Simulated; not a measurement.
Cost and result up the ladder for Cu(THT)F (C₄H₈CuFS) (15 atoms). Total charge 0; singlet. Geometry: PBE-D4/def2-SVP.

```xyz
15

Cu    1.9936    1.6933   -0.5664
S     0.0319    1.5666    0.3030
C     0.1947    0.0853    1.4522
C    -0.5517   -1.0763    0.7823
C    -0.4857   -0.8689   -0.7364
C    -0.8948    0.5799   -0.9779
H    -0.2275    0.3705    2.4349
H     1.2767   -0.1092    1.5689
H    -0.1154   -2.0480    1.0915
H    -1.6136   -1.0767    1.1079
H     0.5517   -1.0234   -1.1040
H    -1.1491   -1.5713   -1.2824
H    -0.6189    0.9788   -1.9715
H    -1.9787    0.7435   -0.8063
F     3.5869    1.7559   -1.2957
```

The program on 4 threads of Arm Neoverse V1 on a shared host. Times are rough, and most runs start from the orbitals of an earlier one. ωB97M-V/def2-TZVPD serves as the yardstick here, not as an exact answer. Differences are given only for rows in sets of like size (and for xTB, whose basis is part of the method), since another set adds its own error. Binding counts from free atoms at the same level (Cu doublet, S triplet, C triplet, H doublet, F doublet; other spins of the atoms weren't run), without zero-point energy or a counterpoise term.

The 6-31G sets use Cartesian d functions. B3LYP takes the VWN-RPA correlation. HSE06 is defined as in plane-wave codes, on full-range PBE exchange. Correlated methods freeze 19 core orbitals.

Correlated methods converge slowly with the basis.

```json
{"level": "HF/6-31G", "functions": "103", "wall time": "0.95 s", "binding energy per atom (eV)": "2.77", "difference from ωB97M-V/def2-TZVPD (eV)": "–"}
{"level": "B3LYP-D4/6-31G", "functions": "103", "wall time": "2.3 s", "binding energy per atom (eV)": "3.91", "difference from ωB97M-V/def2-TZVPD (eV)": "–"}
{"level": "PBE-D4/def2-SVP", "functions": "159", "wall time": "2.5 s", "binding energy per atom (eV)": "4.11", "difference from ωB97M-V/def2-TZVPD (eV)": "–"}
{"level": "PBE0-D4/def2-SVP", "functions": "159", "wall time": "3.3 s", "binding energy per atom (eV)": "4.01", "difference from ωB97M-V/def2-TZVPD (eV)": "–"}
{"level": "PBE-D4/def2-TZVP", "functions": "285", "wall time": "4.9 s", "binding energy per atom (eV)": "4.06", "difference from ωB97M-V/def2-TZVPD (eV)": "0.10"}
{"level": "PBE-D4/def2-TZVPD", "functions": "354", "wall time": "8 s", "binding energy per atom (eV)": "4.07", "difference from ωB97M-V/def2-TZVPD (eV)": "0.10"}
{"level": "HSE06-D4/def2-TZVP", "functions": "285", "wall time": "8.5 s", "binding energy per atom (eV)": "3.98", "difference from ωB97M-V/def2-TZVPD (eV)": "0.01"}
{"level": "MP2/def2-TZVP", "functions": "285", "wall time": "8.5 s", "binding energy per atom (eV)": "3.89", "difference from ωB97M-V/def2-TZVPD (eV)": "-0.07"}
{"level": "r2SCAN-D4/def2-TZVP", "functions": "285", "wall time": "9 s", "binding energy per atom (eV)": "3.98", "difference from ωB97M-V/def2-TZVPD (eV)": "0.02"}
{"level": "PBE0-D4/def2-TZVP", "functions": "285", "wall time": "9 s", "binding energy per atom (eV)": "3.97", "difference from ωB97M-V/def2-TZVPD (eV)": "0.01"}
{"level": "r2SCANh-D4/def2-TZVP", "functions": "285", "wall time": "12 s", "binding energy per atom (eV)": "3.95", "difference from ωB97M-V/def2-TZVPD (eV)": "-0.01"}
{"level": "PBE0-D4/def2-TZVPD", "functions": "354", "wall time": "13 s", "binding energy per atom (eV)": "3.98", "difference from ωB97M-V/def2-TZVPD (eV)": "0.01"}
{"level": "ωB97M-V/def2-TZVP (with forces)", "functions": "285", "wall time": "27 s", "binding energy per atom (eV)": "3.96", "difference from ωB97M-V/def2-TZVPD (eV)": "0.00"}
{"level": "ωB97M-V/def2-TZVPD", "functions": "354", "wall time": "33 s", "binding energy per atom (eV)": "3.96", "difference from ωB97M-V/def2-TZVPD (eV)": "0.00"}
```
